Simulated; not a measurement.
C3H7ClSi can be A, `[SiH3][C@H]1C[C@@H]1Cl`, or B, `CC(C)[Si]Cl`.

Calculated with an electronic-structure code (gas phase, PBE0-D4/def2-TZVP geometries, no zero-point term in ΔE). CCSD(T)/CBS is the MP2 limit (def2-TZVPP, def2-QZVPP) plus CCSD(T) − MP2 in def2-TZVPP, frozen cores. Functionals use def2-TZVPP. B3LYP here is the variant with VWN-RPA as its local correlation; programs differ in this. One conformer a species, not always the lowest.

(1) Which is lower in electronic energy at CCSD(T)/CBS, and by how much? (Estimate.)

(2) Give E(B) − E(A) in kcal/mol with B3LYP, PBE0-D4, r2SCAN-D4, HF/def2-TZVPP, B2PLYP, ωB97M-V, PBE-D4. (Estimate.)

Largest T1 diagnostic: 0.011.

Answers

(1) Computed: B, by 30.2 kcal/mol.

(2) The program gave: B3LYP -30.0, PBE0-D4 -27.9, r2SCAN-D4 -26.8, HF/def2-TZVPP -27.3, B2PLYP -29.4, ωB97M-V -30.9, PBE-D4 -29.3. None reverses the order clearly.

The D4 term adds −1.3 kcal/mol with B3LYP and −0.7 kcal/mol with PBE0; it sums over pairs of atoms, weighted by their polarisabilities, and B3LYP, whose exchange is more repulsive, gets the larger term. From PBE to PBE0 (25 % exact exchange), in def2-TZVPP and without D4, E(B) − E(A) moves by +1.3 kcal/mol.

Wall times of runs on species here (12 atoms): PBE-D4/def2-TZVPP single point (2 runs), 2.1 to 3.5 s each; PBE0-D4/def2-TZVP vibrational analysis, 3.3 min. They ran on 4 threads of Arm Neoverse V1 or Intel Xeon Platinum 8488C. The hosts were shared, and the program was a development build.
